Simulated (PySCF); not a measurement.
Intended: BI3, triplet, at a GFN2-xTB geometry (a higher spin typed on purpose: for a closed-shell molecule this is an excited state) (all electrons, no relativity), HF/STO-3G (PySCF).

The PySCF input:
```python
from pyscf import gto, scf

mol = gto.M(
    atom='''
B    -0.000000   -0.000000    0.000000
I     2.060795   -0.360664   -0.617558
I    -0.765273   -0.908661    1.829487
I    -1.295521    1.269324   -1.211929
''',
    basis='sto-3g',
    charge=0,
    spin=2,
    verbose=4,
)

mf = scf.UHF(mol)
mf.kernel
print('E =', mf.e_tot)
```

It wrote (shortened):

```
PySCF version 2.14.0

[INPUT] verbose = 4
[INPUT] num. atoms = 4
[INPUT] num. electrons = 164
[INPUT] charge = 0
[INPUT] spin (= nelec alpha-beta = 2S) = 2
[INPUT] symmetry False subgroup None
[INPUT] Mole.unit = angstrom
[INPUT] Symbol           X                Y                Z      unit          X                Y                Z       unit  Magmom
[INPUT]  1 B      0.000000000000   0.000000000000   0.000000000000 AA    0.000000000000   0.000000000000   0.000000000000 Bohr   0.0
[INPUT]  2 I      2.060795000000  -0.360664000000  -0.617558000000 AA    3.894338148873  -0.681556182990  -1.167015486034 Bohr   0.0
[INPUT]  3 I     -0.765273000000  -0.908661000000   1.829487000000 AA   -1.446156380524  -1.717120430073   3.457229378452 Bohr   0.0
[INPUT]  4 I     -1.295521000000   1.269324000000  -1.211929000000 AA   -2.448179878623   2.398674723337  -2.290213892418 Bohr   0.0

nuclear repulsion = 1373.14253398966
number of shells = 36
number of NR pGTOs = 258
number of NR cGTOs = 86
basis = sto-3g
ecp = {}
E = 0
```

Why isn't this the intended calculation, and what should change?

mf.kernel was named but not called. No SCF is run; the script ends without an error and prints an energy of 0. Mend: mf.kernel().
```diff
 mf = scf.UHF(mol)
-mf.kernel
-print('E =', mf.e_tot)
+mf.kernel()
```
The mended run converges to -20576.25313 Eh.
